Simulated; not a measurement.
Calculation: frozen-core CCSD(T)/cc-pVTZ // B3LYP-D3(BJ)/def2-TZVP run with an electronic-structure code. The geometry is that of the parent before the electron was removed.

Input:
```yaml
crystal:
  periodic: [false, false, false]
  atoms:
    - { symbol: B, position_ang: [-0.932025, 1.123204, 0.224466] }
    - { symbol: N, position_ang: [-0.153916, -0.018764, -0.112227] }
    - { symbol: B, position_ang: [-0.771176, -1.243223, -0.480803] }
    - { symbol: C, position_ang: [1.31631, 0.089579, -0.073353] }
    - { symbol: H, position_ang: [-2.117048, 1.045687, 0.201802] }
    - { symbol: H, position_ang: [-0.377299, 2.137195, 0.52227] }
    - { symbol: H, position_ang: [-1.957367, -1.308539, -0.500483] }
    - { symbol: H, position_ang: [-0.089557, -2.180857, -0.764056] }
    - { symbol: H, position_ang: [1.76794, -0.836981, -0.420988] }
    - { symbol: H, position_ang: [1.65594, 0.907122, -0.709116] }
    - { symbol: H, position_ang: [1.658195, 0.285577, 0.943423] }
basis:
  gaussian: { orbitals: cc-pVTZ }
correlation:
  method: ccsd_t
total_charge: 1
magnetization:
  spin_polarized: true
  initial_magnetization: 1
```

Output:

```
WARN dft: RAYON_NUM_THREADS=2 ignored (pool sized by the plan → 2); use --threads N
Functional definition: HF
1236 factors; integrals over basis functions are off by at most 1.1e-3 eV
mean field evaluation 1: about -3950.6640 eV, gradient 3.7e1 eV
mean field evaluation 2: about -3950.6645 eV, gradient 3.7e1 eV
mean field evaluation 4: about -3957.0612 eV, gradient 3.5e0 eV
mean field evaluation 8: about -3957.1856 eV, gradient 3.7e-1 eV
mean field evaluation 16: about -3957.5873 eV, gradient 1.1e-4 eV
mean field evaluation 32: about -3957.1760 eV, gradient 7.4e-2 eV
mean field evaluation 64: about -3957.5299 eV, gradient 2.8e-1 eV
mean field evaluation 96: about -3957.1751 eV, gradient 2.6e-1 eV
mean field evaluation 128: about -3956.7242 eV, gradient 7.1e-2 eV
mean field evaluation 160: about -3957.0187 eV, gradient 7.2e-1 eV
mean field evaluation 192: about -3956.4682 eV, gradient 1.4e0 eV
mean field evaluation 224: about -3954.0499 eV, gradient 8.5e-1 eV
mean field evaluation 256: about -3956.7247 eV, gradient 8.3e-3 eV
mean field evaluation 288: about -3959.4078 eV, gradient 8.5e-1 eV
mean field evaluation 320: about -3956.7246 eV, gradient 5.0e-3 eV
mean field evaluation 352: about -3956.0809 eV, gradient 2.0e-3 eV
mean field evaluation 384: about -3954.0367 eV, gradient 4.0e-2 eV
mean field -3959.42510766 eV, -145.5061889116 hartree, gradient 2.7e-6 eV, S^2 0.760133; 8 other end points of the search recorded, 0 dependent functions left out
determinant -3959.42510766 eV, -145.5061889116 hartree, with singles and doubles -3975.64020471 eV, -146.1020827374 hartree
determinant -3957.58730026 eV, -145.4386507356 hartree, with singles and doubles -3974.52266828 eV, -146.0610140311 hartree
determinant -3957.53393032 eV, -145.4366894265 hartree, with singles and doubles -3974.47477578 eV, -146.0592540143 hartree
determinant -3957.17697268 eV, -145.4235714751 hartree, with singles and doubles -3974.55872702 eV, -146.0623391653 hartree
determinant -3956.72465959 eV, -145.4069492755 hartree, with singles and doubles -3974.09153632 eV, -146.0451702239 hartree
determinant -3956.08091056 eV, -145.3832919352 hartree, with singles and doubles -3973.32633439 eV, -146.0170495717 hartree
4 core orbitals not correlated
reference -3959.42510766 eV, -145.5061889116 hartree; 11, 10 occupied and 203, 204 virtual orbitals, 1236 factors
second order -14.37089772 eV of doubles, -0.00000000 eV of singles
cycle   1  -15.90074027 eV  change    -1.3e0 eV  update   2.5e-2
cycle   2  -15.92650889 eV  change   -2.6e-2 eV  update   5.8e-3
cycle   3  -15.92850823 eV  change   -2.0e-3 eV  update   2.7e-3
cycle   4  -15.93094132 eV  change   -2.4e-3 eV  update   1.7e-3
cycle   5  -15.93316286 eV  change   -2.2e-3 eV  update   9.4e-4
cycle   6  -15.93375160 eV  change   -5.9e-4 eV  update   3.5e-4
cycle   7  -15.93390379 eV  change   -1.5e-4 eV  update   7.4e-5
cycle   8  -15.93393800 eV  change   -3.4e-5 eV  update   3.7e-5
cycle   9  -15.93392123 eV  change    1.7e-5 eV  update   1.6e-5
perturbative correction -0.53689496 eV, -0.0197305258 hartree
Total energy: -3975.89592384 eV, -146.1114802420 hartree
```

Cost: around 25 core-minutes (rough).
